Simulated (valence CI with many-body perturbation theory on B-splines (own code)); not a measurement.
# From CI to CI+MBPT in Ra57+

Calculated by relativistic CI+MBPT: three valence electrons over a frozen Dirac-Fock core [Ar] 3d10, radial functions for each j: 11 s, 11 p, 9 d, 7 f, 5 g, 2 h, 1 i, with the one-electron correlation potential Σ1 (screened to all orders), the two-electron term Σ2, the three-electron term Σ3, Breit, model QED; selected single and double excitations, second order for the rest (own B-spline code, finite nucleus).

The last digits are not significant, and no measured levels were compared; by estimate large intervals hold to a few tenths of a per cent, small ones and those within an open d or f shell to about a per cent.

Each rung adds one term. CI alone is the Dirac-Coulomb CI over the frozen core; QED comes last and gives the full result, which names the levels. Energies are above (4s^2 4p1/2) J=1/2 on the same rung, in Ry.

Levels are named by their leading jj configuration (3d3/2^4 stands for four electrons in 3d with j = 3/2), which in mixed levels can hold well under half, so a name can repeat and another be missing. Letters in brackets count levels of one name in rising energy.

| Level | CI alone | Σ1 | Σ2 | Σ3 | Breit | QED | Full |
| --- | --- | --- | --- | --- | --- | --- | --- |
| (4s 4p1/2^2) J=1/2 | 9.988 | -0.0127 | -0.0006 | +0.0005 | +0.1595 | -0.1882 | 9.947 |
| (4s^2 4p3/2) J=3/2 | 18.397 | +0.0313 | +0.0136 | +0.0002 | -0.1986 | +0.0121 | 18.255 |
| (4s 4p1/2 4p3/2) J=3/2 [a] | 27.017 | +0.0183 | +0.0526 | +0.0016 | -0.0412 | -0.1746 | 26.873 |
| (4s 4p1/2 4p3/2) J=5/2 | 27.873 | +0.0185 | +0.0299 | +0.0011 | -0.0537 | -0.1738 | 27.695 |
| (4s 4p1/2 4p3/2) J=3/2 [b] | 29.017 | +0.0182 | -0.0110 | +0.0005 | -0.0527 | -0.1696 | 28.803 |
| (4s 4p1/2 4p3/2) J=1/2 | 29.218 | +0.0187 | -0.0430 | +0.0003 | -0.0403 | -0.1753 | 28.979 |
| (4s^2 4d3/2) J=3/2 | 34.223 | +0.0074 | -0.0578 | +0.0002 | -0.2299 | -0.0381 | 33.905 |
| (4s^2 4d5/2) J=5/2 | 37.885 | +0.0193 | -0.0395 | +0.0004 | -0.3060 | -0.0249 | 37.534 |
| (4p1/2^2 4p3/2) J=3/2 | 38.963 | +0.0055 | -0.0242 | +0.0012 | +0.1040 | -0.3547 | 38.694 |
| (4s 4p1/2 4d3/2) J=3/2 [a] | 42.017 | -0.0063 | +0.0370 | +0.0023 | -0.0767 | -0.2200 | 41.753 |
| (4s 4p1/2 4d3/2) J=5/2 | 42.807 | -0.0061 | +0.0186 | +0.0018 | -0.0889 | -0.2187 | 42.514 |
| (4s 4p1/2 4d3/2) J=1/2 | 44.086 | -0.0059 | -0.0503 | +0.0006 | -0.0763 | -0.2186 | 43.736 |
| (4s 4p1/2 4d3/2) J=3/2 [b] | 44.287 | -0.0052 | -0.0504 | +0.0003 | -0.0781 | -0.2213 | 43.933 |
| (4s 4p3/2^2) J=5/2 | 45.955 | +0.0494 | +0.0413 | +0.0010 | -0.2456 | -0.1610 | 45.640 |
| (4s 4p1/2 4d5/2) J=5/2 [a] | 46.661 | +0.0060 | -0.0027 | +0.0015 | -0.1494 | -0.2093 | 46.307 |
| (4s 4p1/2 4d5/2) J=7/2 | 47.281 | +0.0065 | -0.0148 | +0.0017 | -0.1660 | -0.2077 | 46.900 |
| (4s 4p3/2^2) J=1/2 | 47.551 | +0.0499 | +0.0027 | 0.0000 | -0.2355 | -0.1622 | 47.206 |
| (4s 4p1/2 4d5/2) J=5/2 [b] | 47.845 | +0.0064 | -0.0249 | +0.0001 | -0.1538 | -0.2103 | 47.463 |
| (4s 4p3/2^2) J=3/2 | 47.903 | +0.0500 | -0.0385 | +0.0001 | -0.2414 | -0.1622 | 47.511 |
| (4s 4p1/2 4d5/2) J=3/2 | 48.016 | +0.0064 | -0.0451 | +0.0004 | -0.1397 | -0.2148 | 47.623 |
| (4p1/2^2 4d3/2) J=3/2 | 53.612 | -0.0188 | -0.0195 | +0.0015 | +0.0811 | -0.4054 | 53.251 |
| (4s^2 4f5/2) J=5/2 | 53.991 | +0.0152 | -0.0338 | -0.0014 | -0.3477 | -0.0337 | 53.589 |
| (4s^2 4f7/2) J=7/2 | 55.220 | +0.0243 | -0.0390 | -0.0019 | -0.3936 | -0.0302 | 54.779 |
| (4p1/2 4p3/2^2) J=3/2 | 57.034 | +0.0367 | -0.0277 | +0.0012 | -0.0883 | -0.3468 | 56.610 |
| (4p1/2 4p3/2^2) J=5/2 | 57.134 | +0.0362 | -0.0002 | +0.0014 | -0.1087 | -0.3381 | 56.725 |
| (4p1/2 4p3/2^2) J=1/2 | 57.865 | +0.0368 | -0.0160 | +0.0006 | -0.0919 | -0.3430 | 57.451 |
| (4p1/2^2 4d5/2) J=5/2 | 58.088 | -0.0058 | -0.0500 | +0.0017 | +0.0005 | -0.3928 | 57.642 |
| (4s 4p3/2 4d3/2) J=3/2 [a] | 61.260 | +0.0251 | +0.0028 | +0.0016 | -0.2786 | -0.2060 | 60.804 |
| (4s 4p3/2 4d3/2) J=1/2 [a] | 61.261 | +0.0252 | +0.0075 | +0.0016 | -0.2728 | -0.2058 | 60.817 |
| (4s 4p3/2 4d3/2) J=5/2 [a] | 61.296 | +0.0256 | -0.0005 | +0.0015 | -0.2805 | -0.2095 | 60.833 |
| (4s 4p3/2 4d3/2) J=7/2 | 61.674 | +0.0256 | +0.0068 | +0.0010 | -0.2957 | -0.2046 | 61.207 |

The middle columns are the shifts that each term adds.

Question: How does the ionisation energy move along the ladder, and which term matters most?

Answer: CI alone 3767.6, + Σ1 3769.8, + Σ2 3769.8, + Σ3 3769.8, + Breit 3763.9, + QED 3763.7 eV. The largest step is Breit, -5.9 eV. NIST lists 3762 ± 6 eV (theoretical).

Time and hardware: the run behind this took 1.7 min on one thread of Arm Neoverse V2. The host was shared with other jobs, which can slow a run.
